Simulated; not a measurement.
Isolated molecules relaxed with PBE0-D4/def2-TZVP; ΔE leaves out vibrations. CBS: MP2 limit from def2 TZ/QZ plus the TZ coupled-cluster correction, frozen cores. This one scheme is used for every species. DFT in def2-TZVPP. B3LYP here is the variant with VWN-RPA as its local correlation; programs differ in this. For Ge outer-core shells are correlated without core-valence functions, which leaves a few kJ/mol of doubt a bond. Scalar relativity is left out up to krypton. One conformer a species, not always the lowest.

Reaction (formal exchange of groups at the Si–S bond): `[OH][GeH2][SiH2]S` + CH₄ → `C[SiH2][GeH2][OH]` + H₂S

`[OH][GeH2][SiH2]S`:

Cartesian coordinates in Å:
```
O -1.304 0.832 0.953
Ge 0.354 0.150 1.097
Si 0.804 -0.333 -1.192
S -1.060 -0.984 -2.007
H -1.729 0.980 1.800
H 1.272 1.204 1.753
H 0.302 -1.097 2.004
H 1.348 0.870 -1.877
H 1.782 -1.439 -1.345
H -1.769 -0.183 -1.187
```

CH₄:

Z-matrix (Å, degrees):
```
C
H 1 1.090
H 1 1.090 2 109.5
H 1 1.090 2 109.5 3 -120.0
H 1 1.090 2 109.5 3 120.0
```

`C[SiH2][GeH2][OH]`:

```xyz
12

C    -1.329   -1.199   -0.643
Si    0.335   -0.994    0.192
Ge    0.673    1.282    0.835
O     0.560    2.323   -0.626
H    -2.140   -0.967    0.050
H    -1.464   -2.223   -0.999
H    -1.411   -0.523   -1.497
H     1.437   -1.370   -0.740
H     0.443   -1.866    1.396
H    -0.443    1.831    1.741
H     2.042    1.522    1.514
H     1.297    2.183   -1.224
```

H₂S:

Cartesian coordinates in Å:
```
S -0.237 0.275 0.502
H -0.744 -0.530 -0.444
H 0.981 0.255 -0.058
```

(1) Is it downhill or uphill in electronic energy at CCSD(T)/CBS, and by how much? (Estimate.)

(2) What do these levels give: PBE-D4, r2SCAN-D4, PBE0-D4, B3LYP-D4, ωB97M-V, PBE, r2SCAN, HF/def2-TZVPP, CCSD/def2-TZVPP, MP2/def2-QZVPP, SCS-MP2/def2-QZVPP, MP2/CBS(def2)? (Best estimate.)

Largest T1 diagnostic among the species: 0.012.

Answers

(1) The program gave: Uphill: ΔE = +67.9 kJ/mol.

(2) The program gave: PBE-D4 69.5, r2SCAN-D4 70.2, PBE0-D4 69.6, B3LYP-D4 69.0, ωB97M-V 66.7, PBE 67.3, r2SCAN 70.0, HF/def2-TZVPP 64.1, CCSD/def2-TZVPP 62.8, MP2/def2-QZVPP 71.6, SCS-MP2/def2-QZVPP 68.4, MP2/CBS(def2) 73.4 kJ/mol.

The D4 term adds +3.9 kJ/mol with B3LYP and +1.9 kJ/mol with PBE0; it sums over pairs of atoms, weighted by their polarisabilities, and B3LYP, whose exchange is more repulsive, gets the larger term.

Wall times of runs on species here (3 to 12 atoms): B97M-V/def2-TZVPP single point (3 runs), 0.55 to 17 s each; PBE0-D4/def2-TZVPP single point (4 runs), 0.25 to 11 s each; B3LYP-D4/def2-TZVPP single point (4 runs), 0.25 to 14 s each; wB97M-V/def2-TZVPP single point (4 runs), 0.7 to 29 s each; PBE0-D4/def2-TZVP relaxation (4 runs), 0.6 s to 4 min each; CCSD(T)/def2-TZVPP single point (4 runs), 0.3 s to 5.1 min each. They ran on 2 to 4 threads of AMD EPYC 7R43 or Intel Xeon at 2.5 GHz (where recorded). Some hosts were shared, so the times are rough. The program was a development build.
